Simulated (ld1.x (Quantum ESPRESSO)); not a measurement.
## astatine: excitation energies, all-electron against TM

| Property | Result |
| --- | --- |
| Element | At |
| Generator | ld1.x (Quantum ESPRESSO) 7.5 |
| Type | norm-conserving Troullier–Martins (Kleinman–Bylander form) |
| Functional | LDA (PZ) |
| Relativity | scalar-relativistic |
| Frozen core | [Xe] 4f14 5d10 |
| Valence charge | 7 |
| Reference configuration | 6s2 6p4 (charge +1) |
| Partial waves | 6s (bound): rc 1.80 bohr; 6p (bound): rc 2.10 bohr |
| Local potential | all-electron potential smoothed inside 2.00 bohr (lloc = -1) |
| Core correction | none |

Energies are relative to the spin-unpolarised reference configuration 6s2 6p4; without spin polarisation the order of configurations can differ from experiment. Spin-polarised rows fill each open shell by Hund’s rule, majority spin first. The frozen-core shift is the all-electron ΔE with the core orbitals held at their reference shape minus the fully relaxed ΔE.

Question: Give the all-electron excitation energy and the error of the potential for: 6s2 6p5; 6s2 6p3; 6s2 6p2; 6s1 6p5; 6s2 6p4.5; 6s2 6p5.3; 6s1 6p6; 6s2 6p4 (spin-polarised); 6s2 6p5 (spin-polarised).

Answer:

```tsv
valence configuration	charge	ΔE all-electron (eV)	error AE − PS (meV)	frozen-core shift (meV)
6s2 6p5	0	-10.692	+16	+1.9
6s2 6p3	+2	18.962	+11	+25
6s2 6p2	+3	46.917	+101	+116
6s1 6p5	+1	13.641	+14	+19
6s2 6p4.5	+0.5	-6.327	+6.5	-0.7
6s2 6p5.3	-0.3	-12.422	+22	+3.8
6s1 6p6	0	2.290	+21	+0.9
6s2 6p4 (spin-polarised)	+1	-0.511	+113	+4.9
6s2 6p5 (spin-polarised)	0	-10.802	+38	+2.8
```

Levels in the configuration 6s2 6p5 (spin-polarised):

| level | all-electron (eV) | pseudo (eV) |
| --- | --- | --- |
| 6s up | -19.856 | -19.964 |
| 6p up | -7.059 | -7.114 |
| 6s down | -19.437 | -19.362 |
| 6p down | -6.618 | -6.587 |

A variational frozen-core shift is positive and of second order in the change. This column holds negative values, so the frozen-core run of ld1.x carries numerical noise or an error of first order here, and the column gives no more than the rough size of the effect.

Note: ghost states, extra bound levels that the all-electron valence spectrum of the same l lacks: s at -19.7 eV, d at -15.0 eV. A true bound ghost makes a file unfit for plane-wave use.

Time and hardware: the run behind this took 3.4 s of wall time on one thread (processor not recorded).
